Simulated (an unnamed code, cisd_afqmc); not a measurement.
Species: SeO, charge 0, triplet. SeO (SMILES [Se]=O, triplet).
B3LYP-D3(BJ)/def2-TZVP minimum from the unnamed code:
```xyz
2

O      0.0000     0.0000    -1.3342
Se     0.0000     0.0000     0.3139
```
Charge 0, spin multiplicity 3.

Atomisation energy term by term, kcal/mol (programs: unnamed code, cisd_afqmc). UHF or UKS for unpaired electrons; spin-orbit terms are left out. Cores are frozen in correlated methods (noble-gas shells, and filled d and f shells in the p block). No relativity. AFQMC/CISD: phaseless, guided by CISD from CCSD amplitudes; bars are statistical, one sigma. Outlying blocks are dropped, and bars are widened where a walk drifts. Over all cases where full CI ran beside it in this data, AFQMC minus full CI had a median of +0.1 mEh and passed +0.4 mEh in a tenth of the cases. CBS(X,Y): correlation extrapolated as X^-3, Hartree-Fock from the larger set (Q,5: extrapolated as (X+1)exp(-9√X)). A bracket is a step between two methods taken in the basis named. The UHF reference of OSe (O=[Se], triplet) is spin-contaminated (<S^2> up to 0.07 over the pure value in the sets run). The determinant of OSe (O=[Se], triplet) is a saddle point of the SCF energy; a lower one exists, which strains HF and MP2.

```tsv
term	basis	kcal/mol
Hartree-Fock	CBS(cc-pVQZ,cc-pV5Z)	30.53
CCSD correlation	CBS(cc-pVQZ,cc-pV5Z)	66.41
(T)	CBS(cc-pVQZ,cc-pV5Z)	8.72
CCSDT(Q) - CCSD(T)	cc-pVQZ	0.92
CCSDTQ - CCSDT(Q)	cc-pVDZ	-0.17
minus zero-point energy	B3LYP-D3(BJ)/def2-TZVP, harmonic	-1.33
sum: D0		105.1
```

The step beyond CCSD(T) by other levels: CCSDTQ in cc-pVDZ 1.08; AFQMC/CISD in cc-pVDZ -0.11 ± 0.26; CCSDT(Q) in cc-pVDZ 1.25; CCSDT(Q) in cc-pVTZ 0.94 kcal/mol.
